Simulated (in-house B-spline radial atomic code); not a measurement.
Ionisation energies along the 29-electron series, configuration [Ar] 3d10 4s1, as differences of self-consistent energies. NIST's values go from ground level to ground level; the uncertainty of those that are theory runs from under 0.1 % in few-electron ions to several per cent in heavy many-electron ones. Computed with a B-spline radial code for spherical atoms: non-relativistic Hartree-Fock, average of the configuration, point nuclei.

This level leaves out relativity, spin-orbit splitting included, which matters for heavy ions.

| ion | configuration after | ionisation energy (eV) | IE/(q+1)² (eV) | -ε less Coulomb ΔSCF (eV) | tabulated value (eV) | tabulated kind | computed minus tabulated (eV) |
| --- | --- | --- | --- | --- | --- | --- | --- |
| Pb53+ | [Ar] 3d10 | 3037.1 | 1.0415 | 0.15826 | 3282.1 | semi-empirical | -245 |
| Bi54+ | [Ar] 3d10 | 3140.7 | 1.0382 | 0.15869 | 3401.8 | semi-empirical | -261 |
| Po55+ | [Ar] 3d10 | 3245.9 | 1.0351 | 0.15912 | 3524.2 | semi-empirical | -278 |
| At56+ | [Ar] 3d10 | 3352.9 | 1.032 | 0.15953 | 3649 | semi-empirical | -296 |
| Rn57+ | [Ar] 3d10 | 3461.6 | 1.029 | 0.15993 | 3777 | semi-empirical | -315 |
| Fr58+ | [Ar] 3d10 | 3571.9 | 1.0261 | 0.16033 | 3907 | semi-empirical | -335 |
| Ra59+ | [Ar] 3d10 | 3684.0 | 1.0233 | 0.16071 | 4040 | semi-empirical | -356 |
| Ac60+ | [Ar] 3d10 | 3797.8 | 1.0206 | 0.16108 | 4175 | semi-empirical | -377 |
| Th61+ | [Ar] 3d10 | 3913.2 | 1.018 | 0.16145 | 4313 | semi-empirical | -400 |
| Pa62+ | [Ar] 3d10 | 4030.4 | 1.0155 | 0.1618 | 4454 | semi-empirical | -424 |
| U63+ | [Ar] 3d10 | 4149.3 | 1.013 | 0.16215 | 4598 | semi-empirical | -449 |
| Np64+ | [Ar] 3d10 | 4269.9 | 1.0106 | 0.16249 | 4744 | tabulated theory | -474 |
| Pu65+ | [Ar] 3d10 | 4392.2 | 1.0083 | 0.16282 | 4890 | tabulated theory | -498 |
| Am66+ | [Ar] 3d10 | 4516.1 | 1.006 | 0.16314 | 5050 | tabulated theory | -534 |
| Cm67+ | [Ar] 3d10 | 4641.8 | 1.0039 | 0.16346 | 5200 | tabulated theory | -558 |
| Bk68+ | [Ar] 3d10 | 4769.2 | 1.0017 | 0.16377 | 5360 | tabulated theory | -591 |
| Cf69+ | [Ar] 3d10 | ? | ? | ? | ? | tabulated theory | ? |
| Es70+ | [Ar] 3d10 | 5029.1 | 0.99764 | 0.16437 | 5690 | tabulated theory | -661 |
| Fm71+ | [Ar] 3d10 | 5161.6 | 0.99568 | 0.16466 | 5860 | tabulated theory | -698 |
| Md72+ | [Ar] 3d10 | 5295.8 | 0.99377 | 0.16495 | 6030 | tabulated theory | -734 |
| No73+ | [Ar] 3d10 | ? | ? | ? | ? | tabulated theory | ? |
| Lr74+ | [Ar] 3d10 | ? | ? | ? | ? | tabulated theory | ? |
| Rf75+ | [Ar] 3d10 | 5708.6 | 0.98834 | 0.16576 | 6570 | tabulated theory | -861 |
| Db76+ | [Ar] 3d10 | 5849.7 | 0.98662 | 0.16603 | 6760 | tabulated theory | -910 |

Question: Fill in the row of Cf69+.

Answer: ionisation energy (eV): 4898.3; IE/(q+1)² (eV): 0.99966; -ε less Coulomb ΔSCF (eV): 0.16407; tabulated value (eV): 5520; computed minus tabulated (eV): -622.

Question: Fill in the row of No73+.

Answer: ionisation energy (eV): 5431.7; IE/(q+1)² (eV): 0.99192; -ε less Coulomb ΔSCF (eV): 0.16522; tabulated value (eV): 6210; computed minus tabulated (eV): -778.

Question: Fill in the row of Lr74+.

Answer: ionisation energy (eV): 5569.3; IE/(q+1)² (eV): 0.9901; -ε less Coulomb ΔSCF (eV): 0.1655; tabulated value (eV): 6390; computed minus tabulated (eV): -821.

Question: How far is this level of theory from the measured and semi-empirical values?

Answer: Over those 11 rows the differences run from -449 to -245 eV (mean absolute value 340 eV). The calculation leaves out relativity, correlation and, in open shells, the multiplet splittings that an average leaves out.

Timing: 48 timed runs behind this needed 0.03 to 0.11 s of wall time each (median 0.05 s), on one thread (processor not recorded).
